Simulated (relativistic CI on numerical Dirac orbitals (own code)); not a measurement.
**Energy levels of Mc85+**

These numbers are calculated, not measured: Dirac-Coulomb-Breit CI, separate exchange-only KLI orbitals for each configuration, a model potential for QED, unscaled Slater integrals (own radial code, finite nucleus).

CI space (outside the closed core [Ar]): 3d10 4s2, 3d10 4s 4p, 3d10 4p2, 3d10 4s 4d, 3d10 4s 4f, 3d10 4d2, 3d10 4f2, 3d10 4p 4d, 3d10 4p 4f, 3d10 4d 4f, 3d10 4s 5s, 3d10 4s 5p, 3d10 4s 5d, 3d10 4s 5f, 3d10 4s 5g, 3d9 4s2 4p, 3d10 4s 6s, 3d10 4s 6p, 3d10 4s 6d, 3d10 4s 6f, 3d9 4s2 4d, 3d10 4s 7s, 3d9 4s2 4f, 3d9 4s2 5s, 3d9 4s2 5p, 3d9 4s2 5d. Double excitations out of closed p, d and f shells are left out; levels of such configurations are missing from the list, as are those of other unlisted configurations, and high levels can miss mixing partners. These lack a partner that the ground configuration has and come out too high: 3d9 4s2 4p, 3d9 4s2 4d, 3d9 4s2 4f, 3d9 4s2 5s, 3d9 4s2 5p.

```tsv
No.	Configuration	Term	J	E (Ry)	%	Next component (%)	jj configuration (%)
1	3d10 4s2	1S	0	0.000	100		closed (100)
2	3d10 4s 4p	3P°	0	14.120	100		4s 4p1/2 (100)
3	3d10 4s 4p	3P°	1	15.316	68	32 1P°	4s 4p1/2 (100)
4	3d10 4p2	3P	0	32.088	67	33 1S	4p1/2^2 (100)
5	3d10 4s 4p	3P°	2	98.237	100		4s 4p3/2 (100)
6	3d10 4s 4p	1P°	1	100.393	68	32 3P°	4s 4p3/2 (100)
7	3d10 4p2	3P	1	115.058	100		4p1/2 4p3/2 (100)
8	3d10 4p2	1D	2	115.216	64	32 3P	4p1/2 4p3/2 (96)
9	3d10 4s 4d	3D	1	121.243	100		4s 4d3/2 (100)
10	3d10 4s 4d	3D	2	122.030	65	32 1D	4s 4d3/2 (96)
11	3d10 4s 4d	3D	3	135.802	100		4s 4d5/2 (100)
12	3d10 4p 4d	3F°	2	136.109	75	20 1D°	4p1/2 4d3/2 (100)
13	3d10 4s 4d	1D	2	136.932	65	34 3D	4s 4d5/2 (99)
14	3d10 4p 4d	3D°	1	138.604	51	32 1P°	4p1/2 4d3/2 (100)
15	3d10 4p 4d	3P°	2	152.057	48	35 3D°	4p1/2 4d5/2 (100)
16	3d10 4p 4d	3F°	3	152.176	46	31 1F°	4p1/2 4d5/2 (98)
17	3d10 4s 4f	3F°	2	158.709	100		4s 4f5/2 (100)
18	3d10 4s 4f	3F°	3	158.983	66	33 1F°	4s 4f5/2 (99)
19	3d10 4s 4f	3F°	4	163.364	100		4s 4f7/2 (100)
20	3d10 4s 4f	1F°	3	164.086	65	33 3F°	4s 4f7/2 (98)
21	3d10 4p 4f	3G	3	174.213	73	19 1F	4p1/2 4f5/2 (100)
22	3d10 4p 4f	3F	2	175.205	45	32 1D	4p1/2 4f5/2 (100)
23	3d10 4p 4f	3D	3	179.434	54	30 3F	4p1/2 4f7/2 (100)
24	3d10 4p 4f	3G	4	179.605	42	32 1G	4p1/2 4f7/2 (100)
25	3d10 4p2	3P	2	199.320	66	34 1D	4p3/2^2 (100)
26	3d10 4p2	1S	0	200.524	67	33 3P	4p3/2^2 (100)
27	3d10 4p 4d	3D°	2	221.148	53	22 1D°	4p3/2 4d3/2 (100)
28	3d10 4p 4d	3P°	0	221.595	100		4p3/2 4d3/2 (100)
29	3d10 4p 4d	3P°	1	221.762	56	39 3D°	4p3/2 4d3/2 (100)
30	3d10 4p 4d	3F°	3	221.808	52	38 1F°	4p3/2 4d3/2 (99)
31	3d10 4p 4d	3F°	4	234.740	100		4p3/2 4d5/2 (100)
32	3d10 4p 4d	1D°	2	235.587	44	43 3P°	4p3/2 4d5/2 (100)
33	3d10 4p 4d	3D°	3	236.998	68	31 1F°	4p3/2 4d5/2 (100)
34	3d10 4p 4d	1P°	1	237.533	62	27 3P°	4p3/2 4d5/2 (100)
35	3d10 4d2	3F	2	243.519	69	26 1D	4d3/2^2 (100)
36	3d10 4d2	3P	0	244.878	63	37 1S	4d3/2^2 (100)
37	3d10 4d2	1G	4	257.263	43	25 3d10 4p 4f 3G	4d3/2 4d5/2 (54)
38	3d10 4d2	3F	3	257.286	60	20 3d10 4p 4f 3F	4d3/2 4d5/2 (60)
39	3d10 4d2	3P	2	257.952	29	21 3d10 4p 4f 3F	4d3/2 4d5/2 (61)
40	3d10 4s 5s	3S	1	258.271	100		4s 5s (100)
41	3d10 4d2	3P	1	258.702	99		4d3/2 4d5/2 (99)
42	3d10 4d2	3F	3	258.712	40	27 3d10 4p 4f 3F	4p3/2 4f5/2 (60)
43	3d10 4p 4f	3D	1	259.059	100		4p3/2 4f5/2 (100)
44	3d10 4p 4f	3D	2	259.102	30	29 3F	4p3/2 4f5/2 (62)
45	3d10 4s 5s	1S	0	259.353	100		4s 5s (100)
```

Energies count from the lowest computed level; ° marks odd parity. Filled j subshells are mostly left out of the jj labels.

The mean weight of the leading LS term, summed over parents, in these 45 levels is 70 %, and that of the leading jj configuration (from the same eigenvectors) 95 %, so jj coupling describes them better and the LS labels are nominal.

At this charge energies of transitions that change n are usually good to better than 1 %, and those within a shell (Δn = 0) to a few per cent.

LS names give the leading component of a level, which can be under half, so a name can repeat, a term be missing and a line seem to break the LS rules.

Time and hardware: the run behind this took 3.4 s (wall time) on one thread of Intel Xeon Platinum 8259CL (Skylake/Cascade Lake). The host was shared with other jobs.
